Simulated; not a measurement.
Born–Oppenheimer molecular dynamics of C₃H₈F₂OSi (15 atoms, charge 0, multiplicity 1). It starts from a relaxed structure.

These are results of an electronic-structure code, RKS B3LYP-D4/STO-3G, not measurements.

```
ensemble                      : NVE (velocity Verlet)
time step                     : 1 fs
steps asked                   : 187
starting velocities drawn for : 300 K
masses                        : H 3.016 u
seed                          : 787099
```

First frame:

```xyz
15
Properties=species:S:1:pos:R:3
C -0.264 -1.635 -0.012
C -0.199 -0.084 -0.226
C 0.726 0.266 -1.442
F -1.536 0.382 -0.529
Si 0.215 0.919 1.385
O -1.293 1.666 1.612
F 1.392 2.021 1.099
H -0.598 -2.144 -0.930
H 0.733 -2.018 0.255
H -0.962 -1.889 0.801
H 0.766 1.354 -1.605
H 0.359 -0.214 -2.364
H 1.749 -0.092 -1.248
H 0.636 0.085 2.499
H -1.746 1.332 0.733
```

(1) How far do the bonds stretch over the last three quarters of this one trajectory? (Pairs bonded in most of those frames.)

Results:

(1) 
```csv
bond,mean (Å),spread (Å),shortest,longest
C1–C2,1.570,0.031,1.52,1.63
C1–H8,1.102,0.012,1.08,1.13
C1–H9,1.101,0.015,1.07,1.13
C1–H10,1.104,0.020,1.07,1.15
C2–C3,1.573,0.010,1.55,1.59
C2–F4,1.451,0.023,1.41,1.49
C2–Si5,1.943,0.022,1.90,1.99
C3–H11,1.103,0.014,1.08,1.13
C3–H12,1.102,0.010,1.08,1.12
C3–H13,1.101,0.021,1.07,1.14
Si5–O6,1.700,0.012,1.68,1.73
Si5–F7,1.637,0.007,1.62,1.65
Si5–H14,1.457,0.012,1.44,1.48
O6–H15,1.043,0.012,1.02,1.07
```

Mean temperature of the second half: 142 K. The conserved energy stayed within 0.26 meV per atom of its start (net change 0.1 meV per atom), so the integration is sound. Over the second half the temperature averaged 0.47 of the 300 K drawn at the start: a run that starts near a minimum puts about half its kinetic energy into the potential. A run of 0.19 ps of so small a system gives no equilibrium averages. Limits of this set-up: minimal basis.

Run time: 13 min on 1 thread of Arm Neoverse V1, with other jobs on the host, peak memory 0.13 GiB.
